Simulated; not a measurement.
Reactions of C3H10SSi (`C[SiH2]C(C)S`).

Program: an electronic-structure code. Geometries: PBE0-D4/def2-TZVP. ΔE: electronic, gas phase. CBS: MP2 limit from def2 TZ/QZ plus the TZ coupled-cluster correction, frozen cores. This one scheme is used for every species. Functionals use def2-TZVPP. For Ga outer-core shells are correlated without core-valence functions, which leaves a few kJ/mol of doubt a bond. Scalar relativity is left out up to krypton. One conformer a species, not always the lowest.

```csv
reaction,PBE0-D4 (kJ/mol),ωB97M-V (kJ/mol),B2PLYP (kJ/mol),PBE-D4 (kJ/mol)
`C[SiH2]C(C)S` + `S[SiH2][GaH2]` → `C[SiH2]S[SiH2][GaH2]` + `CCS`,-82,-77,-76,-80
`C[SiH2]C(C)S` + `S[SiH2]Cl` → `C[SiH2]S[SiH2]Cl` + `CCS`,-75,-71,-73,-73
`C[SiH2]C(C)S` + `BS[SiH3]` → `BS[SiH2][SiH2]C` + `CCS`,-21,-6,-12,-23
`C[SiH2]C(C)S` + `[NH2][AlH2]` → `C[SiH2][NH][AlH2]` + `CCS`,-59,-62,-69,-55
`C[SiH2]C(C)S` + H–F → `CC(F)S` + `C[SiH3]`,60,55,48,54
`C[SiH2]C(C)S` + `N[SiH2]F` → `C[SiH2]N[SiH2]F` + `CCS`,-61,-64,-70,-57
```

Give the CCSD(T)/CBS values in the same order. (An estimate is asked.)

The calculation gave: -80, -72, -10, -63, 68, -64 kJ/mol.

Largest T1 diagnostic: 0.014, for `BS[SiH3]`.

Wall times of runs on species here: PBE0-D4/def2-TZVP vibrational analysis (10 runs), 1.2 s to 4.3 min each. They ran on 2 to 4 threads of various AMD EPYC, Arm Neoverse and Intel Xeon processors (where recorded), plus one NVIDIA H100 GPU for one of the runs. Some shared hosts and GPUs; development build.
